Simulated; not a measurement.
Results of a calculation; reference values are marked as such.
Isoelectronic series with 16 electrons, all held in the configuration [Ne] 3s2 3p4, which need not be the ground one along the series. Level of theory: Dirac Kohn-Sham, PBE, spin-unpolarised, spherical densities, point nucleus; open shells fill j = l - 1/2 first (a radial shooting solver on a logarithmic mesh with Libxc functionals). Total energies (hartree) and orbital eigenvalues (eV):

ion,E (hartree),3p3/2,3p1/2,3s1/2
S,-399.04893,-6.9707,-7.0544,-17.2435
Sc5+,-756.30054,-102.9674,-103.6003,-125.8502
Fe10+,-1233.65068,-278.5151,-280.7051,-315.2046
Ga15+,-1832.67198,-531.0741,-536.6142,-583.5819
Kr20+,-2555.63585,-860.3628,-872.0883,-931.8231
Nb25+,-3405.41691,-1266.588,-1288.664,-1361.547
Pd30+,-4385.53330,-1750.180,-1788.431,-1874.933
Sb35+,-5500.22731,-2311.721,-2374.015,-2474.704
Ba40+,-6754.5780,-2951.924,-3048.625,-3164.181
Pm45+,-8154.6506,-3671.621,-3816.138,-3947.371
Dy50+,-9707.6936,-4471.760,-4681.216,-4829.088
Lu55+,-11422.4017,-5353.406,-5649.466,-5815.124
Os60+,-13309.2710,-6317.741,-6727.667,-6912.481
Tl65+,-15381.0882,-7366.064,-7924.058,-8129.678
Rn70+,-17653.6208,-8499.789,-9248.771,-9477.200
Pa75+,-20146.6176,-9720.441,-10714.42,-10968.13
Cm80+,-22885.3100,-11029.65,-12337.03,-12619.10
Md85+,-25902.7602,-12429.13,-14137.36,-14451.73
Rg95+,-32971.4628,-15505.92,-18393.36,-18789.71
Lv100+,-37180.7427,-17186.57,-20944.73,-21395.67

Estimate the row of Sg90+.

Answer. E (hartree) -29243.7269; 3p3/2 -13920.64; 3p1/2 -16143.24; 3s1/2 -16495.07.

Cost: 21 timed runs behind this took 0.05 to 0.06 s of wall time each (median 0.05 s), on one thread (processor not recorded).
